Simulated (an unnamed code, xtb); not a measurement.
## C4H7NO3Si: 4 structures ranked

4 gas-phase structures of C4H7NO3Si, from a drawn sample of its isomers (lower ones may exist). Each was relaxed with GFN2-xTB; where two conformers were screened, the lower at r2SCAN-D4/def2-SVP is listed:

A. `N#C[Si]1(O)OCCCO1`, a singlet
B. `C=N[C@@H]1COC(=O)O[SiH2]1`, a singlet
C. `O=CCO[Si@@H]1N=CCO1`, a singlet
D. `CN([SiH3])C1=COC(=O)O1`, a singlet

Question: Estimate their order in r2SCAN-D4/def2-SVP energy at these geometries, lowest first.

Answer: Calculated order at r2SCAN-D4/def2-SVP: A (0.0), C (42.9), B (63.4), D (70.5) kcal/mol.

Energies above the lowest of each column, in kcal/mol; the last columns are at PBE-D3(BJ)/def2-SVP geometries and were run for some of them only (a dash: not run or not comparable):

| structure | GFN2-xTB | HF/STO-3G | r2SCAN-D4/def2-SVP | PBE-D3(BJ)/def2-SVP | CCSD(T)/def2-SVP + ΔMP2/def2-TZVPP |
| --- | --- | --- | --- | --- | --- |
| A | 0.0 | 0.0 | 0.0 | 0.0 | 0.0 |
| C | 21.5 | 50.9 | 42.9 | 34.4 | 52.7 |
| B | 29.5 | 63.3 | 63.4 | 54.2 | 84.0 |
| D | 19.6 | 56.1 | 70.5 | – | – |

Every level run on A puts it lowest or level with the lowest. Flexible structures stand in one conformer each, not always the lowest. Frequencies (GFN2-xTB) were run for A, B, C alone. The ΔMP2 step shifts differences by up to 13.8 kcal/mol, which makes them less sure. ΔMP2 is the change of the MP2 energy from the smaller to the larger basis.

Over these structures GFN2-xTB departs from r2SCAN-D4/def2-SVP by 15.9 kcal/mol on average once a common shift is removed. The r2SCAN-D4/def2-SVP energy: about 3.1 s on a shared host (unnamed code, xtb 6.7.1).

Hardware used for the timed runs behind this: 4 threads of Arm Neoverse V1. The machines were shared with other jobs.
